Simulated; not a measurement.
Results of a calculation; reference values are marked as such.
Dynamic dipole polarisability and lines of the promethium ion Pm13+, [Kr] 4d10 5s2. Level of theory: scalar-relativistic Kohn-Sham, LDA (Slater exchange, Perdew-Wang correlation), spin-polarised, spherical densities, finite nucleus; Fermi nuclear charge, rms radius of each element as measured or else 0.836 A^(1/3) + 0.57 fm (a radial shooting solver on a logarithmic mesh with Libxc functionals). Time-dependent linear response with the Hartree and adiabatic LDA kernel, continuum included through the Sternheimer equations, no spin-orbit coupling, so fine structure and intercombination lines are absent. Lines are the poles of the dipole polarisability below minus the highest occupied eigenvalue, found on a grid refined at the orbital gaps; the lowest seven at most are given, and weak or close lines can be missed. The first line takes the name of the lowest orbital gap if no other gap lies below it; otherwise a line is named after a gap within 0.6 % of it, if that gap stands alone.

photon energy (eV)  alpha (bohr^3)
0                            1.340
20.028                       1.941
44.062                     -0.9710
68.095                     0.06915
92.129                      0.3249
116.16                      0.8166
140.20                       1.099
164.23                       1.792
188.26                     -0.6709
212.30                     -0.3229
236.33                     -0.1484

Lines (eV, oscillator strength): 33.015 (37.55 nm, 5s-5p), f = 1.51; 120.14 (10.32 nm, 5s-6p), f = 0.364; 156.17 (7.939 nm, unassigned), f = 1.57; 159.41 (7.778 nm, unassigned), f = 6.34; 164.70 (7.528 nm, unassigned), f = 1.11. Higher lines, where found, are left out when the end of the mesh affects them. Those listed give 97 % of the static polarisability (sum of f/w^2). Orbital energy gaps for comparison: 5s-5p 28.606 eV; 5s-6p 120.66 eV; 4d-4f 128.72 eV; 4d-5p 154.24 eV; 5s-7p 163.71 eV.

The run behind this took 13 s of wall time on one thread (processor not recorded).
